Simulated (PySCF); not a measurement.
Sr, charge +1, doublet (a state made from the parent by changing its charge; the spin is typed, not shown lowest) (core potentials on Sr).

Input for PySCF:
```python
from pyscf import gto, scf

mol = gto.M(
    atom='''
Sr    0.000000    0.000000    0.000000
''',
    basis='def2-tzvp',
    ecp={'Sr': 'def2-tzvp'},
    charge=1,
    spin=1,
    verbose=4,
)

mf = scf.ROHF(mol)
mf.kernel()
```

**Question.** Predict the number of basis functions from HF/def2-TZVP (PySCF).

**Answer.** 33
